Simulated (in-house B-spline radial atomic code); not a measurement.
Ts⁵⁺. Computed with a B-spline radial atomic code. Model: all-electron spherical atom, spin shells full or empty, radial basis limit, no spin-orbit coupling, Breit or QED, empty-state partial waves extrapolated as (l+1/2)^-4, RPA, G0W0 and static COHSEX of the highest shell as one setting changes (uncorrelated shells keep exact exchange).

Configuration taken from the isoelectronic series.

Without the two-electron picture change, core correlation of heavy ions comes too large.

Given: element Ts; charge 5; filled core Rn; hamiltonian one-electron scalar X2C; mean-field start PBE0; highest l of empty states 9; nuclear rms radius 6.1289 fm; highest mean-field shell 7s.

Shell: 5f 7 7, 6d 5 5, 7s 1 1 (electrons up and down).

```json
{"lowest nl shells left uncorrelated": "0", "RPA correlation energy (hartree)": "-11.146", "G0W0 level (eV)": "-78.185", "G0W0 minus most complete (meV)": "0", "COHSEX level (eV)": "-80.506", "removal by RPA minus most complete (meV)": "0"}
{"lowest nl shells left uncorrelated": "1", "RPA correlation energy (hartree)": "-10.617", "G0W0 level (eV)": "-78.185", "G0W0 minus most complete (meV)": "0.3", "COHSEX level (eV)": "-80.505", "removal by RPA minus most complete (meV)": "-0.1"}
{"lowest nl shells left uncorrelated": "2", "RPA correlation energy (hartree)": "-10.343", "G0W0 level (eV)": "-78.185", "G0W0 minus most complete (meV)": "-0.5", "COHSEX level (eV)": "-80.507", "removal by RPA minus most complete (meV)": "0.8"}
{"lowest nl shells left uncorrelated": "3", "RPA correlation energy (hartree)": "-9.6123", "G0W0 level (eV)": "-78.184", "G0W0 minus most complete (meV)": "1", "COHSEX level (eV)": "-80.505", "removal by RPA minus most complete (meV)": "-0.4"}
{"lowest nl shells left uncorrelated": "4", "RPA correlation energy (hartree)": "-9.3967", "G0W0 level (eV)": "-78.187", "G0W0 minus most complete (meV)": "-2.1", "COHSEX level (eV)": "-80.512", "removal by RPA minus most complete (meV)": "2.8"}
{"lowest nl shells left uncorrelated": "5", "RPA correlation energy (hartree)": "-8.7206", "G0W0 level (eV)": "-78.186", "G0W0 minus most complete (meV)": "-0.7", "COHSEX level (eV)": "-80.512", "removal by RPA minus most complete (meV)": "1.5"}
{"lowest nl shells left uncorrelated": "6", "RPA correlation energy (hartree)": "?", "G0W0 level (eV)": "?", "G0W0 minus most complete (meV)": "?", "COHSEX level (eV)": "?", "removal by RPA minus most complete (meV)": "?"}
{"lowest nl shells left uncorrelated": "7", "RPA correlation energy (hartree)": "-7.3723", "G0W0 level (eV)": "-78.187", "G0W0 minus most complete (meV)": "-2.5", "COHSEX level (eV)": "-80.522", "removal by RPA minus most complete (meV)": "4.5"}
{"lowest nl shells left uncorrelated": "8", "RPA correlation energy (hartree)": "?", "G0W0 level (eV)": "?", "G0W0 minus most complete (meV)": "?", "COHSEX level (eV)": "?", "removal by RPA minus most complete (meV)": "?"}
{"lowest nl shells left uncorrelated": "9", "RPA correlation energy (hartree)": "-5.7032", "G0W0 level (eV)": "-78.168", "G0W0 minus most complete (meV)": "17", "COHSEX level (eV)": "-80.5", "removal by RPA minus most complete (meV)": "-16"}
{"lowest nl shells left uncorrelated": "10", "RPA correlation energy (hartree)": "-4.1143", "G0W0 level (eV)": "-78.105", "G0W0 minus most complete (meV)": "80.3", "COHSEX level (eV)": "-80.411", "removal by RPA minus most complete (meV)": "-60"}
{"lowest nl shells left uncorrelated": "11", "RPA correlation energy (hartree)": "-3.9641", "G0W0 level (eV)": "-78.124", "G0W0 minus most complete (meV)": "61", "COHSEX level (eV)": "-80.456", "removal by RPA minus most complete (meV)": "-41"}
{"lowest nl shells left uncorrelated": "12", "RPA correlation energy (hartree)": "-3.4649", "G0W0 level (eV)": "-78.132", "G0W0 minus most complete (meV)": "52.7", "COHSEX level (eV)": "-80.491", "removal by RPA minus most complete (meV)": "-34.8"}
{"lowest nl shells left uncorrelated": "13", "RPA correlation energy (hartree)": "-2.5687", "G0W0 level (eV)": "-78.102", "G0W0 minus most complete (meV)": "83.3", "COHSEX level (eV)": "-80.418", "removal by RPA minus most complete (meV)": "-67.8"}
{"lowest nl shells left uncorrelated": "14", "RPA correlation energy (hartree)": "-2.3817", "G0W0 level (eV)": "-78.167", "G0W0 minus most complete (meV)": "17.8", "COHSEX level (eV)": "-80.539", "removal by RPA minus most complete (meV)": "-14.3"}
{"lowest nl shells left uncorrelated": "15", "RPA correlation energy (hartree)": "-0.96755", "G0W0 level (eV)": "-77.816", "G0W0 minus most complete (meV)": "368.5", "COHSEX level (eV)": "-79.966", "removal by RPA minus most complete (meV)": "-261.2"}
{"lowest nl shells left uncorrelated": "16", "RPA correlation energy (hartree)": "-0.62834", "G0W0 level (eV)": "-77.874", "G0W0 minus most complete (meV)": "311.3", "COHSEX level (eV)": "-80.082", "removal by RPA minus most complete (meV)": "-248.5"}
{"lowest nl shells left uncorrelated": "17", "RPA correlation energy (hartree)": "-0.035357", "G0W0 level (eV)": "-76.794", "G0W0 minus most complete (meV)": "1391.3", "COHSEX level (eV)": "-77.77", "removal by RPA minus most complete (meV)": "-1707.9"}
```

(1) What follows for lowest nl shells left uncorrelated = 6?

(2) What follows for lowest nl shells left uncorrelated = 8?

Answers

(1) RPA correlation energy -7.5657 hartree; G0W0 level -78.177 eV; G0W0 minus most complete 7.5 meV; COHSEX level -80.498 eV; removal by RPA minus most complete -5.2 meV.

(2) RPA correlation energy -6.7759 hartree; G0W0 level -78.186 eV; G0W0 minus most complete -1.4 meV; COHSEX level -80.528 eV; removal by RPA minus most complete 2.9 meV.

Cost: 18 timed runs behind this took 1.4 to 14 s of wall time each (median 6.8 s), on one thread of Intel Xeon 6975P-C (Granite Rapids). The hosts were shared, so the times are rough.
